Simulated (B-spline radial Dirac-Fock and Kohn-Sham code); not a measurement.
# Elastic scattering of 428 eV positrons by the U atom

Calculated with an atomic code on a B-spline grid, using relativistic (Dirac) partial waves in the static field of the Dirac-Fock atom, without polarisation or absorption potentials.

| θ (°) | dσ/dΩ (Å²/sr) |
| --- | --- |
| 5 | 45.7 |
| 10 | 12.2 |
| 15 | 3.98 |
| 20 | 1.74 |
| 25 | 0.945 |
| 30 | 0.596 |
| 35 | 0.408 |
| 40 | 0.292 |
| 45 | 0.217 |
| 50 | 0.166 |
| 55 | 0.131 |
| 60 | 0.105 |
| 65 | 0.0864 |
| 70 | 0.0722 |
| 75 | 0.0612 |
| 80 | 0.0527 |
| 85 | 0.0459 |
| 90 | 0.0404 |
| 95 | 0.0360 |
| 100 | 0.0323 |
| 105 | 0.0293 |
| 110 | 0.0268 |
| 115 | 0.0247 |
| 120 | 0.0229 |
| 125 | 0.0214 |
| 130 | 0.0202 |
| 135 | 0.0191 |
| 140 | 0.0182 |
| 145 | 0.0175 |
| 150 | 0.0169 |
| 155 | 0.0164 |
| 160 | 0.0160 |
| 165 | 0.0157 |
| 170 | 0.0155 |
| 175 | 0.0154 |

The total elastic cross section is 5.83 Å², the first transport cross section 0.603 Å² and the second, weighted with (3/2) sin²θ, 1.09 Å². The mean deflection is ⟨1 − cos θ⟩ = 0.103, and 2.6 % of the collisions scatter beyond 90°.
